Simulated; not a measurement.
Ga(THF)Et3 (C10H23GaO), relaxed as a singlet with RKS PBE-D4/def2-SVP, starting from the GFN2-xTB geometry. Force threshold 0.03 eV/Å.

Start:

```xyz
35

Ga    0.132    0.567    0.812
O    -0.875   -0.886   -0.554
C    -0.219   -2.023   -1.100
C    -0.209   -1.841   -2.628
C    -1.022   -0.558   -2.849
C    -1.787   -0.428   -1.536
H    -0.774   -2.926   -0.815
H     0.779   -2.066   -0.663
H     0.804   -1.742   -3.012
H    -0.679   -2.692   -3.117
H    -0.356    0.297   -2.965
H    -1.680   -0.618   -3.712
H    -2.064    0.595   -1.282
H    -2.680   -1.069   -1.535
C     1.231    1.614   -0.607
C     2.056    2.736    0.034
H     0.567    2.062   -1.360
H     1.912    0.949   -1.156
H     2.623    3.294   -0.715
H     1.405    3.436    0.559
H     2.761    2.329    0.760
C     1.081   -0.830    2.018
C     2.561   -1.052    1.685
H     0.552   -1.792    1.972
H     1.007   -0.504    3.064
H     3.004   -1.819    2.325
H     2.690   -1.365    0.647
H     3.124   -0.129    1.823
C    -1.594    1.436    1.562
C    -2.547    0.410    2.184
H    -2.132    2.014    0.797
H    -1.318    2.165    2.335
H    -3.416    0.892    2.636
H    -2.902   -0.295    1.432
H    -2.033   -0.161    2.959
```

| step | energy (eV) | largest force component (eV/Å) | SCF passes |
| --- | --- | --- | --- |
| 1 | -65129.8527 | 0.814 | 21 |
| 2 | -65130.0896 | 0.389 | 20 |
| 3 | -65130.1152 | 0.106 | 19 |
| 4 | -65130.1177 | 0.043 | 20 |
| 5 | -65130.1183 | 0.061 | 19 |
| 6 | -65130.1198 | 0.026 | 20 |

Force components are those of the run's own axes.

End:

```xyz
35

Ga    0.088    0.560    0.816
O    -0.921   -0.894   -0.508
C    -0.184   -2.010   -1.059
C    -0.135   -1.789   -2.589
C    -0.968   -0.505   -2.818
C    -1.799   -0.404   -1.540
H    -0.717   -2.949   -0.793
H     0.808   -2.019   -0.570
H     0.903   -1.668   -2.954
H    -0.574   -2.656   -3.121
H    -0.307    0.379   -2.902
H    -1.595   -0.554   -3.729
H    -2.100    0.623   -1.257
H    -2.708   -1.048   -1.579
C     1.160    1.547   -0.579
C     2.038    2.650    0.031
H     0.469    1.991   -1.330
H     1.796    0.822   -1.136
H     2.635    3.202   -0.729
H     1.432    3.409    0.571
H     2.762    2.243    0.769
C     1.064   -0.758    1.986
C     2.517   -1.050    1.594
H     0.471   -1.699    2.029
H     1.024   -0.357    3.024
H     3.019   -1.775    2.274
H     2.604   -1.469    0.567
H     3.138   -0.128    1.596
C    -1.589    1.396    1.540
C    -2.548    0.403    2.208
H    -2.110    1.972    0.742
H    -1.264    2.166    2.276
H    -3.451    0.888    2.640
H    -2.908   -0.368    1.493
H    -2.053   -0.150    3.034
```

By distances, no bond broke or formed. The bond that changes most is Ga1–C29, from 2.07 to 2.01 Å (atoms count from 1).

No frequencies were taken in this run, so the end may be a saddle point.

It took 41 s on 4 threads of Arm Neoverse V1 on a shared host, peak host memory 0.68 GiB.
